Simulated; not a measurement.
Reaction (substitution at a C–O bond): `[NH2][Zn][O]CF` + `O[SiH2][SiH3]` → `FCO[SiH2][SiH3]` + `[NH2][Zn][OH]`

Program: an electronic-structure code. Geometries: PBE0-D4/def2-TZVP. ΔE: electronic, gas phase. CCSD(T)/CBS is the MP2 limit (def2-TZVPP, def2-QZVPP) plus CCSD(T) − MP2 in def2-TZVPP, frozen cores. Functionals use def2-TZVPP. Scalar relativity is left out up to krypton. Each species was taken in one conformer, which may not be the lowest.

`[NH2][Zn][O]CF`:

```xyz
9

N    -0.806   -2.114    1.052
Zn    0.144   -0.692    0.451
O     1.302    0.554   -0.162
C     0.694    1.493   -0.904
F    -0.692    1.168   -1.020
H    -0.609   -2.407    1.999
H    -1.809   -2.020    0.963
H     0.712    2.489   -0.442
H     1.064    1.529   -1.937
```

`O[SiH2][SiH3]`:

Cartesian coordinates in Å:
```
O -1.822 -0.979 -0.118
Si -0.838 0.290 -0.516
Si 1.235 0.194 0.583
H -1.499 -1.863 -0.296
H -0.591 0.344 -1.987
H -1.585 1.509 -0.118
H 2.095 1.328 0.146
H 1.934 -1.079 0.247
H 1.070 0.257 2.060
```

`FCO[SiH2][SiH3]`:

Z-matrix (Å, degrees):
```
C
O 1 1.368
F 1 1.379 2 110.6
H 1 1.098 2 112.0 3 118.7
H 1 1.092 2 108.8 3 -118.0
Si 2 1.667 1 124.2 3 -60.4
Si 6 2.349 2 111.9 1 -39.4
H 6 1.486 2 110.7 1 83.3
H 6 1.484 2 104.8 1 -159.6
H 7 1.488 6 111.0 2 -56.1
H 7 1.488 6 108.1 2 -175.3
H 7 1.487 6 111.5 2 65.1
```

`[NH2][Zn][OH]`:

```xyz
6

N     1.131    0.735    0.507
Zn   -0.135   -0.319   -0.243
O    -1.187   -1.470   -1.083
H     1.197    0.700    1.515
H     1.119    1.708    0.232
H    -2.125   -1.354   -0.928
```

**Question.** Is it downhill or uphill in electronic energy at CCSD(T)/CBS, and by how much? (Estimate.)

**Answer.** The program gave: Uphill: ΔE = +16.8 kJ/mol.

**Question.** What do these levels give: PBE-D4, ωB97X-V, B2PLYP, PBE, r2SCAN, SCS-MP2/def2-TZVPP? (Estimate.)

**Answer.** The calculation gave: PBE-D4 13.4, ωB97X-V 17.6, B2PLYP 17.3, PBE 15.6, r2SCAN 19.0, SCS-MP2/def2-TZVPP 16.3 kJ/mol.

Largest T1 diagnostic among the species: 0.017.

From PBE to PBE0 (25 % exact exchange), in def2-TZVPP and without D4, ΔE moves by +3.4 kJ/mol. The D4 term adds −3.4 kJ/mol with B3LYP and −2.1 kJ/mol with PBE0; it sums over pairs of atoms, weighted by their polarisabilities, and B3LYP, whose exchange is more repulsive, gets the larger term.

B3LYP here is the variant with VWN-RPA as its local correlation; programs differ in this.

Wall-clock times of runs on species here (6 to 12 atoms): PBE-D4/def2-TZVPP single point (4 runs), 2.1 to 3.1 s each on 2 to 4 threads; wB97X-V/def2-TZVPP single point (4 runs), 5.5 to 10 s each on 2 to 4 threads; PBE0-D4/def2-TZVP relaxation (4 runs), 21 to 45 s each on 2 to 4 threads, plus one NVIDIA H100 GPU for one of the runs; CCSD(T)/def2-TZVPP single point (2 runs), 2.4 s to 3.6 min each on 2 to 4 threads, plus one NVIDIA H100 GPU for one of the runs. They ran on AMD EPYC 7R13 or Arm Neoverse V1 (where recorded). Some hosts and some GPUs were shared, and the program was a development build.
